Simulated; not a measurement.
Relaxation of FH₄Sn (6 atoms, charge 0, multiplicity 2), to a largest force component of 0.03 eV/Å in at most 50 steps.

Theory: UKS PBE0-D4/def2-SVP.

```xyz
6
Properties=species:S:1:pos:R:3
Sn 0.000 0.000 -0.085
H 0.000 0.000 1.651
H 1.622 0.000 -0.620
H -0.810 1.404 -0.620
H -0.810 -1.404 -0.620
F 0.000 0.000 3.756
```

Question: Where does it end, and by what steps?

Answer: It did not converge within its limit. The force dipped under the threshold on the way, but the program's further checks kept it going. After 49 steps the energy has fallen by 2.317 eV; H2 moved furthest, 1.23 Å. Parted: Sn1–H2 (1.74 → 3.02 Å). Joined: H2–F6 (2.11 → 0.93 Å).

| step | energy less start (eV) | largest force component (eV/Å) | accepted |
| --- | --- | --- | --- |
| 0 | 0.0000 | 0.439 | yes |
| 2 | -0.1938 | 0.874 | yes |
| 4 | -1.0805 | 3.424 | yes |
| 6 | -2.1949 | 0.861 | yes |
| 8 | -2.1703 | 1.075 | no |
| 10 | -2.2658 | 0.120 | yes |
| 12 | -2.2614 | 0.778 | no |
| 14 | -2.2651 | 0.608 | no |
| 16 | -2.2685 | 0.343 | yes |
| 18 | -2.2803 | 0.123 | yes |
| 20 | -2.2832 | 0.238 | yes |
| 22 | -2.2951 | 0.035 | yes |
| 24 | -2.2962 | 0.172 | yes |
| 26 | -2.2980 | 0.170 | yes |
| 28 | -2.2988 | 0.052 | yes |
| 30 | -2.2990 | 0.018 | yes |
| 32 | -2.2993 | 0.113 | yes |
| 34 | -2.2995 | 0.006 | yes |
| 36 | -2.2996 | 0.005 | yes |
| 38 | -2.3002 | 0.027 | yes |
| 40 | -2.2476 | 1.969 | no |
| 42 | -2.3014 | 0.164 | yes |
| 44 | -2.3032 | 0.152 | yes |
| 46 | -2.3084 | 0.309 | yes |
| 48 | -2.3125 | 0.185 | yes |
| 49 | -2.3166 | 0.123 | yes |

```xyz
6
Properties=species:S:1:pos:R:3
Sn -0.172 0.168 -0.177
H -0.317 0.073 2.834
H 1.544 0.155 -0.238
H -0.775 1.357 -1.272
H -0.772 -1.385 -0.611
F 0.493 -0.367 2.925
```

The run took 120 s on 2 threads of Arm Neoverse N1, with other jobs on the host, peak memory 0.16 GiB.
